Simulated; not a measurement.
Here is a job for the program.
Input:
```yaml
crystal:
  periodic: [false, false, false]
  atoms:
    - {symbol: Cl, position_ang: [-0.80000000, 1.48110000, -0.43510000]}
    - {symbol: C, position_ang: [0.00290000, 0.00110000, 0.11580000]}
    - {symbol: Cl, position_ang: [-0.90250000, -1.42970000, -0.40560000]}
    - {symbol: Cl, position_ang: [1.66890000, -0.06370000, -0.48340000]}
    - {symbol: H, position_ang: [0.03060000, 0.01120000, 1.20840000]}
basis:
  gaussian:
    orbitals: 6-311+G_2d_p_.json
total_charge: -1
magnetization: {spin_polarized: true, initial_magnetization: 1}
correlation: {method: mp2}
```
The basis file holds 6-311+G(2d,p) in the JSON format of the Basis Set Exchange.

### Question
Predict the SCF-reference <S^2> from MP2/6-311+G(2d,p) run with an electronic-structure code.

### Answer
0.751

### Question
Give the number of basis functions at the level MP2/6-311+G(2d,p).

### Answer
138

### Question
Estimate the total energy that MP2/6-311+G(2d,p) returns for this input.

### Answer
-1417.5411 Eh

### Question
Estimate the MP2 correlation energy that MP2/6-311+G(2d,p) returns for this input.

### Answer
-0.6389 Eh

A gas-phase anion may not be bound at this level; its values then depend on the basis.
